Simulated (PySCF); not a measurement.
Isomers of C2H6OSi. Gas-phase values, no solvent. One relaxed conformer stands for each flexible species; it need not be the lowest. Strings in code marks are SMILES.

The vertical ionisation energy (Delta-SCF) from two functionals at the same geometries (B3LYP-D3(BJ)/def2-TZVP), both in PySCF: PBE-D3(BJ)/def2-TZVP and B3LYP-D3(BJ)/def2-TZVP. B3LYP has the VWN-RPA correlation part, as in Gaussian. Delta-SCF ions had no search for a lower state. 

| species | PBE-D3(BJ)/def2-TZVP (eV) | B3LYP-D3(BJ)/def2-TZVP (eV) |
|---|---|---|
| `C/C=[SiH]\O` (C–Si–O–H torsion 0°) | 7.81 | 7.85 |
| `[Si](=O)(C)C` | 9.55 | 9.70 |
| `C=CO[SiH3]` (C–C–O–Si torsion 180°) | 9.02 | 9.17 |
| `[C@H]1(C)[SiH2]O1` | 9.39 | 9.56 |
| `O[SiH]1CC1` (H–O–Si–C torsion 31°) | 8.77 | 8.98 |
| `C1OC[SiH2]1` | 9.33 | 9.59 |
| `OC(C)=[SiH2]` (Si–C–O–H torsion 17°) | 7.68 | 7.74 |
| `C=C[SiH2]O` (C–C–Si–O torsion -7°, C–Si–O–H torsion -69°) | 9.83 | 10.09 |
| `C1C[SiH2]O1` | 9.72 | 10.09 |
| `O/C=C/[SiH3]` (H–O–C–C torsion 0°) | 9.04 | 9.22 |

Over these rows, drawn at random from the members with no instability flagged (it was tested for open shells, ions and some series alone), PBE minus B3LYP-D3(BJ): mean -0.18 eV, from -0.37 eV to -0.04 eV.
